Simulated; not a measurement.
Isolated molecules relaxed with PBE0-D4/def2-TZVP; ΔE leaves out vibrations. CCSD(T)/CBS is the MP2 limit (def2-TZVPP, def2-QZVPP) plus CCSD(T) − MP2 in def2-TZVPP, frozen cores. This one scheme is used for every species. DFT in def2-TZVPP. Triplets are unrestricted, without spin–orbit coupling. For Ga outer-core shells are correlated without core-valence functions, which leaves a few kJ/mol of doubt a bond. Scalar relativity is left out up to krypton. Each species was taken in one conformer, which may not be the lowest.

`C=C[CH2][Ga]([F])[F]` → `C=[CH][Ga]([F])[F]` + `[CH2]` (triplet)  (formal loss of a carbene)

`C=C[CH2][Ga]([F])[F]`:

Cartesian coordinates in Å:
```
C -0.525 1.398 0.838
C -1.125 0.391 0.219
C -0.467 -0.760 -0.469
Ga 1.481 -0.800 -0.461
F 2.584 0.353 0.254
F 2.377 -2.093 -1.224
H -1.104 2.185 1.306
H 0.557 1.480 0.903
H -2.214 0.374 0.193
H -0.770 -0.813 -1.521
H -0.795 -1.714 -0.038
```

`C=[CH][Ga]([F])[F]`:

Cartesian coordinates in Å:
```
C 0.861 -1.057 -0.425
C 0.675 0.228 -0.133
Ga -1.049 0.855 0.435
F -1.463 2.494 0.858
F -2.416 -0.223 0.582
H 0.062 -1.789 -0.356
H 1.828 -1.434 -0.747
H 1.502 0.927 -0.215
```

`[CH2]` (triplet):

Z-matrix (Å, degrees):
```
C
H 1 1.079
H 1 1.079 2 134.9
```

```tsv
level	ΔE (kJ/mol)
ωB97X-V	448.3
HF/def2-TZVPP	281.9
```

**Question.** What does CCSD(T)/CBS give? (An estimate is asked.)

**Answer.** The calculation gave: +439.5 kJ/mol. The listed levels differ from it by 8.8, -157.6 kJ/mol.

Largest T1 diagnostic among the species: 0.014.

At CCSD(T), def2-SVP lies −19.5 kJ/mol from the extrapolated value and def2-TZVPP −14.1 kJ/mol. From r2SCAN to r2SCAN0 (25 % exact exchange), in def2-TZVPP and without D4, ΔE moves by −4.5 kJ/mol. The D4 term adds +11.7 kJ/mol with B3LYP and +6.3 kJ/mol with PBE0; it sums over pairs of atoms, weighted by their polarisabilities, and B3LYP, whose exchange is more repulsive, gets the larger term.

CCSD(T)/CBS has its own doubt, a few kJ/mol and more with outer-core shells, so smaller differences from it don't rank the levels.

B3LYP here is the variant with VWN-RPA as its local correlation; programs differ in this.

Wall-clock times of runs on species here (3 to 11 atoms): PBE0-D4/def2-TZVPP single point (3 runs), 0.5 to 3.7 s each on 2 to 4 threads; wB97X-V/def2-TZVPP single point (3 runs), 0.96 to 9 s each on 2 to 4 threads; CCSD(T)/def2-QZVPP single point, 5.5 s on 2 threads; PBE0-D4/def2-TZVP relaxation (3 runs), 2.4 s to 3.1 min each on 2 to 4 threads; CCSD(T)/def2-TZVPP single point (3 runs), 1 s to 6.9 min each on 2 to 4 threads; PBE0-D4/def2-TZVP vibrational analysis (3 runs), 1.9 s to 3.4 min each on 2 to 4 threads. They ran on various AMD EPYC, Arm Neoverse and Intel Xeon processors. The hosts were shared with other jobs. The program was a development build.
